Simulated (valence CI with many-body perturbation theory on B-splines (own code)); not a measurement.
**Forbidden lines of Lv111+**

Computed by relativistic CI+MBPT: three valence electrons over a frozen Dirac-Fock core [He], a basis of 11 s, 11 p, 9 d, 7 f, 5 g, 2 h, 1 i functions for each j, with the one-electron correlation potential Σ1, the two-electron term Σ2, the three-electron term Σ3, Breit, model QED; selected CI, second order for the rest (own B-spline code, finite nucleus).

No measured spectrum was set against this ion. As an estimate, large intervals hold to a few tenths of a per cent, small ones and those within an open d or f shell to about a per cent. The start configuration was taken from a lighter ion of the sequence.

Lines 1 to 50 of 56 in falling wavelength, among levels below 50040 eV, chosen from the decays that carry over 1 % of a level's rate. Wavelengths and rates use the calculated energies. Electric multipoles are in the length gauge, E1 and E2 with the static RPA response of the core. S is in atomic units (e²a₀⁴ for E2 and M2, e²a₀⁶ for E3), for M1 in squared Bohr magnetons. Weak lines are less certain than strong ones. Lines between different terms over intervals too small for the method are left out, as are lines whose strength nearly cancels.

Levels are named by their leading jj configuration (3d3/2^4 stands for four electrons in 3d with j = 3/2), which in mixed levels can hold well under half, so a name can repeat and another be missing. Letters in brackets count levels of one name in rising energy.

| λ vac (Å) | Upper | Lower | Type | A (s⁻¹) | S (a.u.) |
| --- | --- | --- | --- | --- | --- |
| 0.9214 | (2p1/2^2 4f5/2) J=5/2 | (2p1/2^2 3p1/2) J=1/2 | E2 | 3.13e+13 | 1.11e-04 |
| 0.9202 | (2s^2 4f5/2) J=5/2 | (2s^2 3p1/2) J=1/2 | E2 | 2.93e+13 | 1.04e-04 |
| 0.9194 | (2s 2p1/2 4f5/2) J=5/2 [a] | (2s 2p1/2 3p1/2) J=1/2 [a] | E2 | 2.67e+13 | 9.40e-05 |
| 0.9186 | (2s 2p1/2 4f5/2) J=7/2 | (2s 2p1/2 3p1/2) J=3/2 | E2 | 3.18e+13 | 1.49e-04 |
| 0.8973 | (2s 2p1/2 2p3/2) J=3/2 [a] | (2s 2p1/2^2) J=1/2 | M1 | 1.15e+13 | 1.23e+00 |
| 0.8954 | (2s 2p1/2 2p3/2) J=5/2 | (2s 2p1/2^2) J=1/2 | E2 | 5.66e+11 | 1.74e-06 |
| 0.8837 | (2s^2 2p3/2) J=3/2 | (2s^2 2p1/2) J=1/2 | M1 | 9.73e+12 | 9.96e-01 |
| 0.8837 | (2s^2 2p3/2) J=3/2 | (2s^2 2p1/2) J=1/2 | E2 | 7.24e+11 | 1.39e-06 |
| 0.8824 | (2s 2p3/2^2) J=5/2 | (2s 2p1/2 2p3/2) J=5/2 | M1 | 9.39e+12 | 1.43e+00 |
| 0.8806 | (2s 2p3/2^2) J=5/2 | (2s 2p1/2 2p3/2) J=3/2 [a] | M1 | 7.37e+12 | 1.12e+00 |
| 0.8672 | (2s 2p1/2 2p3/2) J=5/2 | (2s^2 2p1/2) J=1/2 | M2 | 1.62e+11 | 4.27e-07 |
| 0.5993 | (2s 2p1/2 3p1/2) J=1/2 [a] | (2s 2p1/2 2p3/2) J=3/2 [a] | E2 | 2.53e+13 | 3.49e-06 |
| 0.5978 | (2s^2 3p1/2) J=1/2 | (2s^2 2p3/2) J=3/2 | E2 | 3.14e+13 | 4.29e-06 |
| 0.5978 | (2s^2 3p1/2) J=1/2 | (2s^2 2p3/2) J=3/2 | M1 | 7.50e+12 | 1.19e-01 |
| 0.5025 | (2s 2p1/2 3p3/2) J=3/2 [a] | (2s 2p1/2 2p3/2) J=3/2 [b] | E2 | 5.99e+12 | 6.85e-07 |
| 0.5020 | (2s 2p1/2 3p3/2) J=5/2 | (2s 2p1/2 2p3/2) J=3/2 [b] | E2 | 6.03e+12 | 1.03e-06 |
| 0.5013 | (2p1/2^2 3p3/2) J=3/2 | (2p1/2^2 2p3/2) J=3/2 | E2 | 2.31e+13 | 2.62e-06 |
| 0.4986 | (2s 2p1/2 3p3/2) J=5/2 | (2s 2p1/2 2p3/2) J=5/2 | E2 | 1.32e+13 | 2.18e-06 |
| 0.4986 | (2s 2p1/2 3p3/2) J=3/2 [a] | (2s 2p1/2 2p3/2) J=3/2 [a] | E2 | 1.69e+13 | 1.86e-06 |
| 0.4983 | (2s 2p1/2 3p3/2) J=3/2 [b] | (2s 2p1/2 2p3/2) J=5/2 | E2 | 1.27e+13 | 1.39e-06 |
| 0.4981 | (2s^2 3p3/2) J=3/2 | (2s^2 2p3/2) J=3/2 | E2 | 2.37e+13 | 2.60e-06 |
| 0.3670 | (2s 2p1/2 4p3/2) J=3/2 [a] | (2s 2p1/2 2p3/2) J=3/2 [a] | E2 | 6.54e+12 | 1.55e-07 |
| 0.3669 | (2s 2p1/2 4p3/2) J=5/2 | (2s 2p1/2 2p3/2) J=5/2 | E2 | 5.26e+12 | 1.87e-07 |
| 0.3666 | (2s^2 4p3/2) J=3/2 | (2s^2 2p3/2) J=3/2 | E2 | 9.24e+12 | 2.19e-07 |
| 0.3644 | (2p1/2^2 4f5/2) J=5/2 | (2p1/2^2 2p3/2) J=3/2 | E2 | 2.54e+13 | 8.75e-07 |
| 0.3632 | (2s 2p1/2 4f7/2) J=7/2 [a] | (2s 2p1/2 2p3/2) J=3/2 [b] | E2 | 2.78e+13 | 1.25e-06 |
| 0.3629 | (2s 2p1/2 4f7/2) J=5/2 | (2s 2p1/2 2p3/2) J=1/2 | E2 | 6.89e+13 | 2.32e-06 |
| 0.3628 | (2s 2p1/2 4f7/2) J=7/2 [b] | (2s 2p1/2 2p3/2) J=3/2 [b] | E2 | 5.83e+13 | 2.62e-06 |
| 0.3628 | (2p1/2^2 4f7/2) J=7/2 | (2p1/2^2 2p3/2) J=3/2 | E2 | 1.03e+14 | 4.64e-06 |
| 0.3624 | (2s^2 4f5/2) J=5/2 | (2s^2 2p3/2) J=3/2 | E2 | 2.58e+13 | 8.64e-07 |
| 0.3611 | (2s 2p1/2 4f7/2) J=7/2 [a] | (2s 2p1/2 2p3/2) J=3/2 [a] | E2 | 7.64e+13 | 3.35e-06 |
| 0.3611 | (2s 2p1/2 4f7/2) J=9/2 | (2s 2p1/2 2p3/2) J=5/2 | E2 | 1.04e+14 | 5.73e-06 |
| 0.3611 | (2s 2p1/2 4f7/2) J=7/2 [b] | (2s 2p1/2 2p3/2) J=5/2 | E2 | 2.38e+13 | 1.05e-06 |
| 0.3607 | (2s^2 4f7/2) J=7/2 | (2s^2 2p3/2) J=3/2 | E2 | 1.04e+14 | 4.56e-06 |
| 0.3205 | (2s 2p1/2 3p3/2) J=3/2 [a] | (2s 2p1/2^2) J=1/2 | E2 | 9.10e+12 | 1.10e-07 |
| 0.3203 | (2s 2p1/2 3p3/2) J=5/2 | (2s 2p1/2^2) J=1/2 | E2 | 2.22e+13 | 4.01e-07 |
| 0.3186 | (2s^2 3p3/2) J=3/2 | (2s^2 2p1/2) J=1/2 | E2 | 2.98e+13 | 3.49e-07 |
| 0.3186 | (2s^2 3p3/2) J=3/2 | (2s^2 2p1/2) J=1/2 | M1 | 6.34e+12 | 3.04e-02 |
| 0.3162 | (2s 2p1/2 3d3/2) J=3/2 [a] | (2s^2 2p1/2) J=1/2 | E2 | 8.04e+13 | 9.07e-07 |
| 0.3159 | (2s 2p1/2 3d3/2) J=5/2 | (2s^2 2p1/2) J=1/2 | E2 | 2.25e+14 | 3.79e-06 |
| 0.3158 | (2p1/2^2 3d3/2) J=3/2 | (2s 2p1/2^2) J=1/2 | E2 | 2.85e+14 | 3.19e-06 |
| 0.3094 | (2s 2p1/2 3d5/2) J=5/2 [b] | (2s^2 2p1/2) J=1/2 | E2 | 2.99e+14 | 4.55e-06 |
| 0.3094 | (2p1/2^2 3d5/2) J=5/2 | (2s 2p1/2^2) J=1/2 | E2 | 2.80e+14 | 4.25e-06 |
| 0.3093 | (2s 2p1/2 3d5/2) J=3/2 | (2s^2 2p1/2) J=1/2 | E2 | 3.54e+14 | 3.58e-06 |
| 0.2605 | (2s 2p1/2 4p3/2) J=3/2 [a] | (2s 2p1/2^2) J=1/2 | E2 | 5.81e+12 | 2.49e-08 |
| 0.2603 | (2s 2p1/2 4p3/2) J=5/2 | (2s 2p1/2^2) J=1/2 | E2 | 1.08e+13 | 6.91e-08 |
| 0.2591 | (2s^2 4p3/2) J=3/2 | (2s^2 2p1/2) J=1/2 | E2 | 1.41e+13 | 5.90e-08 |
| 0.2583 | (2s 2p1/2 4f5/2) J=5/2 [a] | (2s 2p1/2^2) J=1/2 | E2 | 4.07e+13 | 2.51e-07 |
| 0.2582 | (2s 2p1/2 4f5/2) J=5/2 [b] | (2s 2p1/2^2) J=1/2 | E2 | 5.24e+13 | 3.22e-07 |
| 0.2581 | (2s 2p1/2 4f5/2) J=3/2 | (2s 2p1/2^2) J=1/2 | E2 | 8.88e+13 | 3.63e-07 |

The calculation behind this took 1.8 min (wall time) on one thread of Arm Neoverse V1. The host was shared with other jobs, which can slow a run.
